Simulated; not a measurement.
Program: an electronic-structure code.

The input (input.yaml):

```yaml
crystal:
  periodic: [false, false, false]
  atoms:
    - { symbol: B, position_ang: [-0.024944, -1.229696, -0.439813] }
    - { symbol: H, position_ang: [-0.775119, -2.151452, -0.273327] }
    - { symbol: F, position_ang: [1.252214, -1.4677, -0.697908] }
    - { symbol: O, position_ang: [-0.418467, 0.061082, -0.375955] }
    - { symbol: H, position_ang: [-1.359571, 0.145577, -0.179905] }
    - { symbol: Si, position_ang: [0.01319, 2.910539, 1.318938] }
    - { symbol: H, position_ang: [0.019566, 4.180588, 2.097534] }
    - { symbol: H, position_ang: [0.762537, 3.104186, 0.051332] }
    - { symbol: H, position_ang: [-1.403939, 2.553142, 1.0216] }
    - { symbol: H, position_ang: [0.635834, 1.835334, 2.135804] }
basis:
  gaussian: { orbitals: "6-31G*" }
hamiltonian:
  xc: pbe0
neb:
  order_check: false
  images: 7
  f_tol: 0.03
  max_iterations: 8
  optimiser: lbfgs
  climbing: immediate
  final_atoms:
    - { symbol: B, position_ang: [0.40915037, 0.8384704, -0.36610952] }
    - { symbol: H, position_ang: [-1.37611826, -1.13616004, 2.09922867] }
    - { symbol: F, position_ang: [1.52880527, 0.52331639, -1.02927145] }
    - { symbol: O, position_ang: [-0.53957605, -0.11168649, -0.20745681] }
    - { symbol: H, position_ang: [-0.27419282, -0.95216045, -0.61287154] }
    - { symbol: Si, position_ang: [0.15503386, 2.71035593, 0.37720969] }
    - { symbol: H, position_ang: [1.23518742, 3.01814129, 1.36023269] }
    - { symbol: H, position_ang: [0.25349838, 3.71407251, -0.72294479] }
    - { symbol: H, position_ang: [-1.16238037, 2.87436189, 1.05202179] }
  initial_path: idpp
```

Run as:

```bash
$ dft run input.yaml --threads 1 --pin off --max-ram 2048MiB --backend cpu --events-out ev --progress --plain --runs-dir out
```

Task: What does the program answer?

Result: The input was rejected before any iteration.

```
Error: invalid value for `neb.final_atoms`: lists 9 atoms but crystal.atoms has 10 — the final endpoint must contain the same atoms in the same order
```

Time and hardware: the PBE0/6-31G* path search behind this (10 atoms in its input) lasted 0.03 s of wall time on one thread of Intel Xeon Platinum 8488C (Sapphire Rapids). The host was shared with other jobs. The program was a development build.
